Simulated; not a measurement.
The numbers below are computed, except where a source is named.
Charge is removed step by step from the 4f level of Lr3+, starting from [Rn] 5f14. Level of theory: scalar-relativistic Kohn-Sham, r2SCAN, spin-unpolarised, spherical densities, finite nucleus; meta-GGA in the generalised Kohn-Sham scheme; Fermi nuclear charge, rms radius 5.95 fm (estimated from 0.836 A^(1/3) + 0.57 fm) (a radial shooting solver on a logarithmic mesh with Libxc functionals).

removed (e)  E - E(0) (eV)  eigenvalue (eV)  E minus straight line (eV)
0                    0.000          -682.37                       0.000
0.125               85.509          -687.66                      -2.356
0.25                171.68          -693.00                      -4.048
0.375               258.52          -698.37                      -5.072
0.5                 346.04          -703.78                      -5.423
0.625               434.23          -709.23                      -5.095
0.75                523.10          -714.72                      -4.085
0.875               612.67          -720.24                      -2.388
1                   702.92          -725.80                       0.000

Removing the whole electron costs 702.92 eV by Delta-SCF, against 682.37 eV from minus the eigenvalue at the starting occupation. Slater's transition state (half an electron removed) gives 703.78 eV. Integrating minus the eigenvalue over the occupation (Janak's theorem) gives 703.88 eV. In this scalar-relativistic scheme the density is built from large components alone, so the theorem holds only approximately. The mean slope of the eigenvalue, de/dn, is 43.4 eV per electron.

Run times: 9 timed runs behind this took 0.15 to 0.18 s of wall time each (median 0.16 s), on one thread (processor not recorded).
